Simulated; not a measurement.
Reading a saddle point

A first-order saddle point of AlNH₆O₂, closed shell, PBE0-D4/def2-TZVP, with one imaginary mode of 1234i cm⁻¹:

Al1  (-0.082, -0.397, 0.006)
N2  (0.008, 1.451, -0.267)
O3  (0.540, -1.262, -1.315)
O4  (-1.390, -0.826, 1.000)
H5  (0.947, 0.941, 0.613)
H6  (1.299, 0.095, 1.066)
H7  (-0.676, 2.077, 0.136)
H8  (0.376, 1.839, -1.125)
H9  (0.604, -2.210, -1.391)
H10  (-1.625, -1.707, 1.277)
(Å)

Computed with an electronic-structure code (basis: def2-TZVPP and def2-QZVPP); correlated methods freeze the cores. Extrapolation: Hartree–Fock as exp(−7.88 √X), correlation as X^−2.97.

(1) Which contacts change along the imaginary mode, and what lies on either side? (Judge from chemistry; the calculation decides.)

(2) Which side is lower, and how far does the saddle lie above each? (To be estimated.)

T1 diagnostic: at most 0.013. The end structure is not quite a true minimum (one mode of 58i cm⁻¹).

Results:

(1) The calculation gives: The step is AlNH₄O₂ ([NH2][Al]([OH])[OH]) + H₂ → AlH₃O₂ ([OH][AlH][OH]) + NH₃ (still joined by a long Al–N bond), with the molecules in contact on both sides. Shortening one way: Al1–H6, N2–H5; lengthening the same way: Al1–N2, H5–H6.
```csv
pair,one side (Å),saddle (Å),other side (Å)
Al1–H6,2.63,1.81,1.60
N2–H5,2.86,1.38,1.01
Al1–N2,1.76,1.87,2.02
H5–H6,0.75,1.02,3.04
```

(2) The calculation gives: The side with Al1–H6, N2–H5 short is lower by 0.521 eV; the saddle lies 1.470 eV above it and 0.949 eV above the other (CCSD(T) at an estimated basis limit (MP2 extrapolated from triple and quadruple zeta, plus CCSD(T) − MP2 in triple zeta); electronic energies).

Labels in which every atom is bracketed show which atoms are joined, not bond orders.

For scale, one of the runs: CCSD(T)/def2-TZVPP, 219 basis functions, launched by `dft run in.yaml --threads 4 --pin off --events-out ev --progress --plain --max-ram 9574MiB`. Hardware: 4 CPU threads of an Intel Xeon, shared host. Wall time 76 s; peak host memory 3.4 GiB.
